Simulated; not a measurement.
Input:
A basis named .json is the Basis Set Exchange file of that set.

Input:
```yaml
crystal:
  periodic: [false, false, false]
  atoms:
    - {symbol: Y, position_ang: [0.33261664, 0.04192866, -0.05416250]}
    - {symbol: F, position_ang: [-1.03360201, 1.11750172, -0.86898011]}
    - {symbol: F, position_ang: [-0.40773676, -1.29919258, 1.10368429]}
basis:
  gaussian:
    orbitals: def2-QZVPPD.json
    fitting: {mean_field: def2-universal-jkfit, correlation: def2-QZVPPD-RIFIT.json}
total_charge: 1
magnetization: {spin_polarized: false}
correlation: {method: mp2, electrons: outside_noble_gas}
```

**Question.** What final total energy does it print?

**Answer.** -237.41950 Eh (RI-MP2/def2-QZVPPD). The basis has 213 functions.
